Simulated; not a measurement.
Polarisability of the polonium ion Po+, [Hg] 6p3, at imaginary frequency. Calculated with a radial shooting solver on a logarithmic mesh with Libxc functionals: scalar-relativistic Kohn-Sham, PBE, spin-polarised, spherical densities, finite nucleus; open shells are filled with parallel spins first (spin-orbit coupling, left out, can overturn this in heavy ions); Fermi nuclear charge, rms radius 5.5628 fm. Response by self-consistent Sternheimer equations with the Hartree and adiabatic LDA kernel, the relativistic mass of each level held fixed and spin-orbit coupling left out.

w (hartree),alpha1(iw) (bohr^3)
0.00266,25.98
0.0143,25.95
0.0360,25.79
0.0697,25.29
0.118,24.11
0.186,21.90
0.280,18.54
0.413,14.40
0.605,10.26
0.892,6.786
1.35,4.219
2.12,2.427
3.59,1.199
6.94,0.4471
17.5,0.1054

Static values: alpha1 = 25.98 bohr^3 (3.850 angstrom^3; uncoupled 40.77).

The calculation behind this needed 4 s (wall time) on one thread (processor not recorded).
